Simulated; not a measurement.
# Molecular dynamics of ClF2HSi

The input (input.yaml):

```yaml
crystal:
  periodic: [false, false, false]
  atoms:
    - { symbol: Si, position_ang: [-0.011214, -0.019987, 0.028854] }
    - { symbol: Cl, position_ang: [0.010396, 0.017857, 2.075432] }
    - { symbol: F, position_ang: [1.515663, 0.010489, -0.510605] }
    - { symbol: F, position_ang: [-0.748158, 1.317526, -0.51084] }
    - { symbol: H, position_ang: [-0.703886, -1.219885, -0.498042] }
basis:
  gaussian: { orbitals: def2-SVP }
hamiltonian:
  xc: pbe
md:
  timestep: 1.0
  n_steps: 250
  ensemble: nvt_nose_hoover
  temperature: 2000.0
  initial_velocities: maxwell_boltzmann
  seed: 883322
  nose_hoover: { tau: 100.0, chain_length: 5 }
```

Launched with:

```bash
$ dft run input.yaml --threads 1 --pin off --max-ram 2048MiB --backend cpu --events-out ev --progress --plain --runs-dir out
```

It starts from a relaxed structure.

Output, in part (one step line in 3, the closing report, with atoms numbered from 0):

```
md step     0: t =     0.00 fs  T =  2000.0 K  F+E_penalty+E_count = -25829.68325396 eV  E_kin = 0.775560 eV  conserved = -25828.90769397 eV  (24 SCF iters)
md step     3: t =     3.00 fs  T =  1772.2 K  F+E_penalty+E_count = -25829.59369629 eV  E_kin = 0.687205 eV  conserved = -25828.90650592 eV  (27 SCF iters)
md step     6: t =     6.00 fs  T =  1329.6 K  F+E_penalty+E_count = -25829.42168974 eV  E_kin = 0.515575 eV  conserved = -25828.90626797 eV  (28 SCF iters)
md step     9: t =     9.00 fs  T =   869.2 K  F+E_penalty+E_count = -25829.24169672 eV  E_kin = 0.337047 eV  conserved = -25828.90514810 eV  (28 SCF iters)
md step    12: t =    12.00 fs  T =   713.5 K  F+E_penalty+E_count = -25829.18084521 eV  E_kin = 0.276692 eV  conserved = -25828.90518966 eV  (29 SCF iters)
md step    15: t =    15.00 fs  T =   869.1 K  F+E_penalty+E_count = -25829.24095884 eV  E_kin = 0.337027 eV  conserved = -25828.90587527 eV  (28 SCF iters)
md step    18: t =    18.00 fs  T =  1140.3 K  F+E_penalty+E_count = -25829.34492511 eV  E_kin = 0.442194 eV  conserved = -25828.90623471 eV  (27 SCF iters)
md step    21: t =    21.00 fs  T =  1313.5 K  F+E_penalty+E_count = -25829.41115243 eV  E_kin = 0.509360 eV  conserved = -25828.90763917 eV  (27 SCF iters)
md step    24: t =    24.00 fs  T =  1054.0 K  F+E_penalty+E_count = -25829.30692851 eV  E_kin = 0.408725 eV  conserved = -25828.90662882 eV  (27 SCF iters)
md step    27: t =    27.00 fs  T =   638.6 K  F+E_penalty+E_count = -25829.14320781 eV  E_kin = 0.247642 eV  conserved = -25828.90607308 eV  (27 SCF iters)
md step    30: t =    30.00 fs  T =   308.4 K  F+E_penalty+E_count = -25829.01313049 eV  E_kin = 0.119593 eV  conserved = -25828.90540640 eV  (28 SCF iters)
md step    33: t =    33.00 fs  T =   328.6 K  F+E_penalty+E_count = -25829.01952560 eV  E_kin = 0.127411 eV  conserved = -25828.90497837 eV  (28 SCF iters)
md step    36: t =    36.00 fs  T =   738.5 K  F+E_penalty+E_count = -25829.17825510 eV  E_kin = 0.286379 eV  conserved = -25828.90697715 eV  (25 SCF iters)
md step    39: t =    39.00 fs  T =   985.8 K  F+E_penalty+E_count = -25829.26963013 eV  E_kin = 0.382259 eV  conserved = -25828.90661177 eV  (27 SCF iters)
md step    42: t =    42.00 fs  T =  1048.5 K  F+E_penalty+E_count = -25829.28875560 eV  E_kin = 0.406585 eV  conserved = -25828.90665654 eV  (27 SCF iters)
md step    45: t =    45.00 fs  T =   908.4 K  F+E_penalty+E_count = -25829.22865275 eV  E_kin = 0.352273 eV  conserved = -25828.90634615 eV  (28 SCF iters)
md step    48: t =    48.00 fs  T =   682.7 K  F+E_penalty+E_count = -25829.13535500 eV  E_kin = 0.264743 eV  conserved = -25828.90524807 eV  (27 SCF iters)
md step    51: t =    51.00 fs  T =   653.8 K  F+E_penalty+E_count = -25829.12026112 eV  E_kin = 0.253522 eV  conserved = -25828.90563008 eV  (29 SCF iters)
md step    54: t =    54.00 fs  T =   789.4 K  F+E_penalty+E_count = -25829.16753817 eV  E_kin = 0.306133 eV  conserved = -25828.90527686 eV  (26 SCF iters)
md step    57: t =    57.00 fs  T =  1137.1 K  F+E_penalty+E_count = -25829.29600197 eV  E_kin = 0.440933 eV  conserved = -25828.90615663 eV  (27 SCF iters)
md step    60: t =    60.00 fs  T =  1448.0 K  F+E_penalty+E_count = -25829.40640930 eV  E_kin = 0.561505 eV  conserved = -25828.90641618 eV  (27 SCF iters)
md step    63: t =    63.00 fs  T =  1603.6 K  F+E_penalty+E_count = -25829.45416995 eV  E_kin = 0.621835 eV  conserved = -25828.90656233 eV  (27 SCF iters)
md step    66: t =    66.00 fs  T =  1538.4 K  F+E_penalty+E_count = -25829.41535530 eV  E_kin = 0.596552 eV  conserved = -25828.90667228 eV  (27 SCF iters)
md step    69: t =    69.00 fs  T =  1277.3 K  F+E_penalty+E_count = -25829.30037352 eV  E_kin = 0.495301 eV  conserved = -25828.90537924 eV  (27 SCF iters)
md step    72: t =    72.00 fs  T =  1195.6 K  F+E_penalty+E_count = -25829.25752674 eV  E_kin = 0.463613 eV  conserved = -25828.90543302 eV  (27 SCF iters)
md step    75: t =    75.00 fs  T =  1328.6 K  F+E_penalty+E_count = -25829.29706678 eV  E_kin = 0.515221 eV  conserved = -25828.90540630 eV  (27 SCF iters)
md step    78: t =    78.00 fs  T =  1650.5 K  F+E_penalty+E_count = -25829.40807664 eV  E_kin = 0.640019 eV  conserved = -25828.90640559 eV  (27 SCF iters)
md step    81: t =    81.00 fs  T =  1821.7 K  F+E_penalty+E_count = -25829.45693278 eV  E_kin = 0.706418 eV  conserved = -25828.90703177 eV  (27 SCF iters)
md step    84: t =    84.00 fs  T =  1611.6 K  F+E_penalty+E_count = -25829.35599075 eV  E_kin = 0.624936 eV  conserved = -25828.90573153 eV  (27 SCF iters)
md step    87: t =    87.00 fs  T =  1326.2 K  F+E_penalty+E_count = -25829.22973482 eV  E_kin = 0.514289 eV  conserved = -25828.90594674 eV  (28 SCF iters)
md step    90: t =    90.00 fs  T =   958.7 K  F+E_penalty+E_count = -25829.07361033 eV  E_kin = 0.371751 eV  conserved = -25828.90514550 eV  (28 SCF iters)
md step    93: t =    93.00 fs  T =   726.3 K  F+E_penalty+E_count = -25828.97368718 eV  E_kin = 0.281628 eV  conserved = -25828.90485694 eV  (26 SCF iters)
md step    96: t =    96.00 fs  T =   736.6 K  F+E_penalty+E_count = -25828.96920452 eV  E_kin = 0.285628 eV  conserved = -25828.90519945 eV  (29 SCF iters)
md step    99: t =    99.00 fs  T =   906.2 K  F+E_penalty+E_count = -25829.02438618 eV  E_kin = 0.351395 eV  conserved = -25828.90489631 eV  (29 SCF iters)
md step   102: t =   102.00 fs  T =  1264.7 K  F+E_penalty+E_count = -25829.15034385 eV  E_kin = 0.490422 eV  conserved = -25828.90620416 eV  (27 SCF iters)
md step   105: t =   105.00 fs  T =  1445.8 K  F+E_penalty+E_count = -25829.20188076 eV  E_kin = 0.560639 eV  conserved = -25828.90637161 eV  (27 SCF iters)
md step   108: t =   108.00 fs  T =  1318.1 K  F+E_penalty+E_count = -25829.13303146 eV  E_kin = 0.511136 eV  conserved = -25828.90658685 eV  (26 SCF iters)
md step   111: t =   111.00 fs  T =   922.7 K  F+E_penalty+E_count = -25828.96178651 eV  E_kin = 0.357787 eV  conserved = -25828.90478188 eV  (26 SCF iters)
md step   114: t =   114.00 fs  T =   810.4 K  F+E_penalty+E_count = -25828.90545788 eV  E_kin = 0.314267 eV  conserved = -25828.90396981 eV  (26 SCF iters)
md step   117: t =   117.00 fs  T =  1230.5 K  F+E_penalty+E_count = -25829.05544683 eV  E_kin = 0.477151 eV  conserved = -25828.90616465 eV  (27 SCF iters)
md step   120: t =   120.00 fs  T =  1592.3 K  F+E_penalty+E_count = -25829.17332724 eV  E_kin = 0.617443 eV  conserved = -25828.90558142 eV  (27 SCF iters)
md step   123: t =   123.00 fs  T =  1872.8 K  F+E_penalty+E_count = -25829.25606544 eV  E_kin = 0.726251 eV  conserved = -25828.90615547 eV  (27 SCF iters)
md step   126: t =   126.00 fs  T =  1924.8 K  F+E_penalty+E_count = -25829.24630543 eV  E_kin = 0.746390 eV  conserved = -25828.90568644 eV  (27 SCF iters)
md step   129: t =   129.00 fs  T =  1835.0 K  F+E_penalty+E_count = -25829.18209887 eV  E_kin = 0.711582 eV  conserved = -25828.90466282 eV  (28 SCF iters)
md step   132: t =   132.00 fs  T =  1891.4 K  F+E_penalty+E_count = -25829.17696713 eV  E_kin = 0.733430 eV  conserved = -25828.90551530 eV  (28 SCF iters)
md step   135: t =   135.00 fs  T =  1855.8 K  F+E_penalty+E_count = -25829.13483419 eV  E_kin = 0.719634 eV  conserved = -25828.90507205 eV  (28 SCF iters)
md step   138: t =   138.00 fs  T =  1763.2 K  F+E_penalty+E_count = -25829.07230435 eV  E_kin = 0.683747 eV  conserved = -25828.90457763 eV  (28 SCF iters)
md step   141: t =   141.00 fs  T =  1752.9 K  F+E_penalty+E_count = -25829.04351907 eV  E_kin = 0.679753 eV  conserved = -25828.90478698 eV  (28 SCF iters)
md step   144: t =   144.00 fs  T =  1792.4 K  F+E_penalty+E_count = -25829.03412071 eV  E_kin = 0.695055 eV  conserved = -25828.90466633 eV  (27 SCF iters)
md step   147: t =   147.00 fs  T =  1900.9 K  F+E_penalty+E_count = -25829.05154596 eV  E_kin = 0.737121 eV  conserved = -25828.90502681 eV  (27 SCF iters)
md step   150: t =   150.00 fs  T =  2007.9 K  F+E_penalty+E_count = -25829.06707065 eV  E_kin = 0.778631 eV  conserved = -25828.90460410 eV  (26 SCF iters)
md step   153: t =   153.00 fs  T =  2106.2 K  F+E_penalty+E_count = -25829.08081889 eV  E_kin = 0.816728 eV  conserved = -25828.90629365 eV  (27 SCF iters)
md step   156: t =   156.00 fs  T =  1830.2 K  F+E_penalty+E_count = -25828.94904078 eV  E_kin = 0.709728 eV  conserved = -25828.90556388 eV  (27 SCF iters)
md step   159: t =   159.00 fs  T =  1368.2 K  F+E_penalty+E_count = -25828.75022928 eV  E_kin = 0.530567 eV  conserved = -25828.90428000 eV  (27 SCF iters)
md step   162: t =   162.00 fs  T =  1081.8 K  F+E_penalty+E_count = -25828.62600693 eV  E_kin = 0.419507 eV  conserved = -25828.90461688 eV  (27 SCF iters)
md step   165: t =   165.00 fs  T =   990.7 K  F+E_penalty+E_count = -25828.57766077 eV  E_kin = 0.384183 eV  conserved = -25828.90253911 eV  (29 SCF iters)
md step   168: t =   168.00 fs  T =  1526.5 K  F+E_penalty+E_count = -25828.77613762 eV  E_kin = 0.591956 eV  conserved = -25828.90603553 eV  (26 SCF iters)
md step   171: t =   171.00 fs  T =  1878.3 K  F+E_penalty+E_count = -25828.89474102 eV  E_kin = 0.728362 eV  conserved = -25828.90580325 eV  (27 SCF iters)
md step   174: t =   174.00 fs  T =  1930.4 K  F+E_penalty+E_count = -25828.89526084 eV  E_kin = 0.748583 eV  conserved = -25828.90397328 eV  (28 SCF iters)
md step   177: t =   177.00 fs  T =  2192.4 K  F+E_penalty+E_count = -25828.98072501 eV  E_kin = 0.850161 eV  conserved = -25828.90593175 eV  (28 SCF iters)
md step   180: t =   180.00 fs  T =  2093.9 K  F+E_penalty+E_count = -25828.92412180 eV  E_kin = 0.811974 eV  conserved = -25828.90535785 eV  (27 SCF iters)
md step   183: t =   183.00 fs  T =  1935.0 K  F+E_penalty+E_count = -25828.84575534 eV  E_kin = 0.750355 eV  conserved = -25828.90330771 eV  (27 SCF iters)
md step   186: t =   186.00 fs  T =  2145.5 K  F+E_penalty+E_count = -25828.91524477 eV  E_kin = 0.831983 eV  conserved = -25828.90546205 eV  (28 SCF iters)
md step   189: t =   189.00 fs  T =  2230.7 K  F+E_penalty+E_count = -25828.93194154 eV  E_kin = 0.865004 eV  conserved = -25828.90292997 eV  (28 SCF iters)
md step   192: t =   192.00 fs  T =  2782.0 K  F+E_penalty+E_count = -25829.13364675 eV  E_kin = 1.078793 eV  conserved = -25828.90512499 eV  (27 SCF iters)
md step   195: t =   195.00 fs  T =  3129.5 K  F+E_penalty+E_count = -25829.25513799 eV  E_kin = 1.213544 eV  conserved = -25828.90713413 eV  (27 SCF iters)
md step   198: t =   198.00 fs  T =  2618.6 K  F+E_penalty+E_count = -25829.04163207 eV  E_kin = 1.015446 eV  conserved = -25828.90438132 eV  (27 SCF iters)
md step   201: t =   201.00 fs  T =  1856.3 K  F+E_penalty+E_count = -25828.73639030 eV  E_kin = 0.719846 eV  conserved = -25828.90324753 eV  (27 SCF iters)
md step   204: t =   204.00 fs  T =  1383.5 K  F+E_penalty+E_count = -25828.54612940 eV  E_kin = 0.536493 eV  conserved = -25828.90193332 eV  (27 SCF iters)
md step   207: t =   207.00 fs  T =  1577.5 K  F+E_penalty+E_count = -25828.61770762 eV  E_kin = 0.611737 eV  conserved = -25828.90324585 eV  (27 SCF iters)
md step   210: t =   210.00 fs  T =  2082.5 K  F+E_penalty+E_count = -25828.80809837 eV  E_kin = 0.807561 eV  conserved = -25828.90391883 eV  (27 SCF iters)
md step   213: t =   213.00 fs  T =  2513.0 K  F+E_penalty+E_count = -25828.97016846 eV  E_kin = 0.974482 eV  conserved = -25828.90621493 eV  (28 SCF iters)
md step   216: t =   216.00 fs  T =  2304.1 K  F+E_penalty+E_count = -25828.88138271 eV  E_kin = 0.893501 eV  conserved = -25828.90513439 eV  (28 SCF iters)
md step   219: t =   219.00 fs  T =  1790.2 K  F+E_penalty+E_count = -25828.67505452 eV  E_kin = 0.694214 eV  conserved = -25828.90309258 eV  (27 SCF iters)
md step   222: t =   222.00 fs  T =  1594.8 K  F+E_penalty+E_count = -25828.59685495 eV  E_kin = 0.618420 eV  conserved = -25828.90463759 eV  (27 SCF iters)
md step   225: t =   225.00 fs  T =  1404.4 K  F+E_penalty+E_count = -25828.51707119 eV  E_kin = 0.544604 eV  conserved = -25828.90221589 eV  (26 SCF iters)
md step   228: t =   228.00 fs  T =  1921.0 K  F+E_penalty+E_count = -25828.71569791 eV  E_kin = 0.744932 eV  conserved = -25828.90429446 eV  (28 SCF iters)
md step   231: t =   231.00 fs  T =  2623.6 K  F+E_penalty+E_count = -25828.98468791 eV  E_kin = 1.017394 eV  conserved = -25828.90615711 eV  (27 SCF iters)
md step   234: t =   234.00 fs  T =  2823.2 K  F+E_penalty+E_count = -25829.05389382 eV  E_kin = 1.094777 eV  conserved = -25828.90337461 eV  (27 SCF iters)
md step   237: t =   237.00 fs  T =  3249.1 K  F+E_penalty+E_count = -25829.21628668 eV  E_kin = 1.259940 eV  conserved = -25828.90541346 eV  (27 SCF iters)
md step   240: t =   240.00 fs  T =  3287.7 K  F+E_penalty+E_count = -25829.22869881 eV  E_kin = 1.274922 eV  conserved = -25828.90654700 eV  (27 SCF iters)
md step   243: t =   243.00 fs  T =  2697.0 K  F+E_penalty+E_count = -25828.99421067 eV  E_kin = 1.045842 eV  conserved = -25828.90308647 eV  (27 SCF iters)
md step   246: t =   246.00 fs  T =  2233.8 K  F+E_penalty+E_count = -25828.81451300 eV  E_kin = 0.866219 eV  conserved = -25828.90394187 eV  (27 SCF iters)
md step   249: t =   249.00 fs  T =  1858.6 K  F+E_penalty+E_count = -25828.66657509 eV  E_kin = 0.720737 eV  conserved = -25828.90205091 eV  (28 SCF iters)
md step   250: t =   250.00 fs  T =  1850.3 K  F+E_penalty+E_count = -25828.66319007 eV  E_kin = 0.717496 eV  conserved = -25828.90208533 eV  (25 SCF iters)
Total energy: -25828.66321523 eV, -949.1858658631 hartree
Atom 0 at    -0.107281     0.047136     0.024154 Å, force     0.285180     0.732817    -2.653084 eV/Å
Atom 1 at     0.215824    -0.090191     2.081528 Å, force    -1.059313     0.086303    -0.542476 eV/Å
Atom 2 at     1.484094     0.011856    -0.365951 Å, force    -0.033340     0.805674    -0.126132 eV/Å
Atom 3 at    -0.973515     1.407182    -0.627154 Å, force     1.496068    -1.959698     1.730812 eV/Å
Atom 4 at    -0.409415    -1.005755    -1.115638 Å, force    -0.688594     0.334904     1.590880 eV/Å
Dipole moment:    -0.199692    -0.215260     0.120723 e Å
```

The run went to its last step. The conserved energy stayed within 1.5 meV per atom of its start (net change 1.1 meV per atom), so the integration is sound. A run of 0.25 ps of so small a system gives no equilibrium averages.

The same pairs are bonded in the first frame and the last. Pairs count as bonded within 1.25 times the sum of covalent radii (0.12 Å more for H–H).

Last frame:

```xyz
5
Properties=species:S:1:pos:R:3
Si -0.107 0.047 0.024
Cl 0.216 -0.090 2.082
F 1.484 0.012 -0.366
F -0.974 1.407 -0.627
H -0.409 -1.006 -1.116
```

The run took 10 min on 1 thread of Arm Neoverse N1 (shared host), peak memory 0.11 GiB.
